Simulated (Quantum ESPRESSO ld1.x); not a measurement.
Values are calculated unless marked as measured or tabulated.
Problem. The table gives one normalised radial function P(r) = r R(r) of Th6+ in [Hg] 6p4 (r in bohr). Code: ld1.x of Quantum ESPRESSO 7.5. Model: non-relativistic Kohn-Sham, PBEsol, spin-unpolarised, spherical densities, point nucleus; relativity is left out, which matters for an element this heavy.

r	P
0.0007618	0.0000
0.0008869	0.0000
0.001032	0.0000
0.001212	0.0000
0.001411	0.0000
0.001642	0.0000
0.001912	0.0001
0.002243	0.0001
0.002612	0.0002
0.00304	0.0003
0.003568	0.0004
0.004153	0.0006
0.004835	0.0010
0.005674	0.0015
0.006606	0.0024
0.00769	0.0036
0.008953	0.0055
0.01051	0.0084
0.01223	0.0126
0.01424	0.0188
0.01671	0.0282
0.01945	0.0411
0.02265	0.0590
0.02657	0.0850
0.03094	0.1179
0.03602	0.1601
0.04193	0.2121
0.0492	0.2761
0.05728	0.3418
0.06668	0.4050
0.07825	0.4560
0.0911	0.4736
0.1061	0.4434
0.1245	0.3437
0.1449	0.1783
0.1687	-0.0455
0.1964	-0.2961
0.2304	-0.5318
0.2683	-0.6646
0.3123	-0.6536
0.3665	-0.4592
0.4266	-0.1203
0.4967	0.3054
0.5829	0.7469
0.6785	1.0640
0.7899	1.2161
0.9196	1.1885
1.079	1.0050
1.256	0.7544
1.463	0.5005
1.716	0.2822
1.998	0.1411
2.326	0.0597
2.73	0.0196
3.178	0.0055
3.699	0.0012
4.307	0.0002
5.054	0.0000
5.884	0.0000
6.85	0.0000
8.038	0.0000
9.358	0.0000

Which n and l does it have? It may be an empty orbital.

Solution. n = 5, l = 2: the number of nodes gives n - l - 1 = 2, the rise at small r (about r^(l+1)) gives l, and the extent must fit the shell. The curve is that of 5d. 5d: eigenvalue -159.11 eV, 2 radial nodes at r = 0.164, 0.446 bohr, <r> = 0.915 bohr, 90 % of the charge inside 1.33 bohr.

Time and hardware: the run behind this took 1.3 s on one thread (processor not recorded).
